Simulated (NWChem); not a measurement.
|  | SMILES | formula | geometry optimised at |
|---|---|---|---|
| A | N[SiH](N)F | SiN2H5F | PBE0/def2-SVP |
| B | [F][Be][F] | BeF2 | PBE0/def2-SVP |
| C | N[SiH](N)Cl | SiN2H5Cl | PBE0/def2-SVP |
| D | F[Te]F | TeF2 | PBE0/def2-SVP |

### Question
Rank by static isotropic polarisability, lowest first, as NWChem gives it at PBE0/def2-SVPD; def2 core potentials past Kr. Flexible species stand in one conformer each, which need not be the lowest.

### Answer
B (13.3 bohr³), D (38.7 bohr³), A (42.9 bohr³), C (57.2 bohr³)
